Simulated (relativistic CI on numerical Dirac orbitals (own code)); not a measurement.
## One change at a time: Fr XXX

Base calculation: Dirac-Coulomb-Breit CI, separate exchange-only KLI orbitals for each configuration, QED by a radiative potential, unscaled Slater integrals.

Configuration list (outside the closed core [Ar] 3d10): 4s2.4p6.4d10.4f12, 4s2.4p6.4d10.4f11.5s, 4s2.4p6.4d9.4f13, 4s2.4p6.4d10.4f10.5s2, 4s2.4p6.4d10.4f11.5p, 4s2.4p6.4d10.4f10.5s.5p, 4s2.4p6.4d8.4f14, 4s2.4p6.4d10.4f10.5p2, 4s2.4p6.4d10.4f11.5d, 4s2.4p6.4d10.4f10.5s.5d, 4s2.4p5.4d10.4f13, 4s2.4p6.4d9.4f11.5s2, 4s2.4p6.4d9.4f12.5s, 4s2.4p6.4d10.4f11.5f, 4s2.4p6.4d10.4f11.6s, 4s.4p6.4d10.4f13, 4s2.4p6.4d9.4f12.5p, 4s2.4p6.4d10.4f11.6p, 4s2.4p4.4d10.4f14, 4s2.4p6.4d8.4f13.5s, 4s2.4p6.4d10.4f11.5g, 4s2.4p6.4d10.4f11.6d, 4s2.4p6.4d10.4f11.7s, 4s2.4p5.4d9.4f14, 4s2.4p6.4d10.4f11.6g, 4s2.4p5.4d10.4f12.5s, 4p6.4d10.4f14, 4s.4p6.4d10.4f11.5s2, 4s.4p6.4d9.4f14, 4s.4p6.4d9.4f13.5s, 4s.4p6.4d10.4f12.5s, 4s2.4p4.4d10.4f13.5s, 4s.4p5.4d10.4f14, 4s.4p5.4d10.4f13.5s, 4s.4p6.4d10.4f12.6s. Levels of other configurations are missing.

Variants: (1) configuration mixing switched off; (2) non-relativistic limit. Shifts of the energy above 4s2.4p6.4d10.4f12 3H_6, in cm⁻¹, for the lowest level and the first level of each name with at least 55 % of one term (blank where a level changes its place among those of its configuration and J or its character, or is not in the variant):

```csv
Level,Base,Δ(1),Δ(2)
4s2.4p6.4d10.4f12 3H_6,0,0,0
4s2.4p6.4d10.4f12 3F_4,11592,+1551,
4s2.4p6.4d10.4f12 3H_5,60377,-49,-60377
4s2.4p6.4d10.4f12 3F_3,76769,+1307,-61110
4s2.4p6.4d10.4f12 3P_0,109188,+5793,-33396
4s2.4p6.4d10.4f12 3P_2,112097,+2669,
4s2.4p6.4d10.4f12 1I_6,127036,+135,-53308
4s2.4p6.4d10.4f12 3H_4,131042,+656,
4s2.4p6.4d10.4f12 3P_1,137457,+3708,-61665
4s2.4p6.4d10.4f12 1S_0,258451,+9905,-88541
4s2.4p6.4d10.4f11.5s 5I°_8,985303,+3854,+777751
4s2.4p6.4d10.4f11.5s 5I°_7,1048951,+3601,
4s2.4p6.4d10.4f11.5s 3K°_8,1097806,+4183,+730209
4s2.4p6.4d10.4f11.5s 3P°_0,1116808,+10946,+717860
4s2.4p6.4d10.4f11.5s 5D°_4,1132759,+8756,
4s2.4p6.4d10.4f11.5s 3L°_9,1140257,+3559,+727652
```

At this charge energies of transitions that change n are usually good to better than 1 %, and those within a shell (Δn = 0) to a few per cent. Terms inside the open d or f shell come out 10 to 20 % too wide with unscaled integrals.

Ionisation energy from the two ground configurations alone: base 1068.51 eV. The NIST ASD value (theoretical) is 1040 eV. The gap of more than 2 % comes from missing correlation, or from a tabulated value that is itself an estimate.

LS names give the leading component of a level, which can be under half, so a name can repeat, a term be missing and a line seem to break the LS rules.

Cost: 3 timed runs behind this took 18 to 26 s of wall time each, on one thread (processor not recorded).
